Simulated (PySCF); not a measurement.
**Spin states and ions at one geometry of Tl(CH3)3**

PySCF 2.14.0, RKS r2SCAN, Tl def2-SVP with ECP60, C def2-SVP, H def2-SVP; non-relativistic Hamiltonian with scalar-relativistic core potentials where named; density fitting; no spin-orbit coupling; singlets restricted, open shells unrestricted. The geometry is relaxed for charge 0, singlet, vacuum:

```xyz
13

Tl    0.0000    0.0000   -0.6228
C     2.2472    0.0000   -0.6382
H     2.5851    0.0000   -1.6865
H     2.6320    0.9012   -0.1399
H     2.6320   -0.9011   -0.1399
C    -1.1236    1.9461   -0.6382
H    -1.2926    2.2387   -1.6865
H    -2.0964    1.8288   -0.1399
H    -0.5356    2.7299   -0.1399
C    -1.1236   -1.9461   -0.6382
H    -1.2925   -2.2388   -1.6865
H    -0.5355   -2.7299   -0.1399
H    -2.0964   -1.8288   -0.1399
```

Energies count from the relaxed state; an electron taken off or put on is at rest in vacuum. Charges and spins are Mulliken's.

| state | energy (eV) | spin squared | charge on Tl1 (e) | spin on Tl1 (e) | dipole about the centre of mass (D) |
| --- | --- | --- | --- | --- | --- |
| charge 0, singlet, vacuum | 0.00 | 0.00 | 0.46 | 0.00 | 0.07 |
| charge 0, triplet, vacuum | 4.05 | 2.01 | -0.14 | 1.22 | 1.91 |
| charge -1, doublet, vacuum | 0.64 | 0.75 | -0.30 | 1.13 | 0.28 |

Task: What does the state charge +1, doublet, vacuum give?

Result: energy (eV) 8.41, spin squared 0.77, charge on Tl1 (e) 0.58, spin on Tl1 (e) 0.16, dipole about the centre of mass (D) 1.79.

With an electron taken off (doublet) the charges change, summed by element, by Tl +0.12 e, C +0.20 e, H +0.67 e. The vertical ionisation energy is 8.41 eV, against −ε(HOMO) = 5.80 eV of the relaxed state. The level lies 2.6 eV too high, as is usual for semilocal functionals and global hybrids, which keep a self-interaction error.

With an electron put on (doublet) the charges change, summed by element, by Tl -0.75 e, C +0.15 e, H -0.40 e. The vertical electron affinity is -0.64 eV, against −ε(LUMO) = 1.25 eV of the relaxed state. The basis has no diffuse functions, which an added electron needs. The added electron's level lies above zero.

Open shells may have lower solutions than those found.

No frequency check is given that shows the relaxed geometry to be a minimum.

Time and hardware: 5 timed runs behind this (inputs of 13 atoms) needed 9.9 to 76 s of wall time each (median 48 s), on 2 threads of Arm Neoverse V1. The hosts were shared with other jobs.
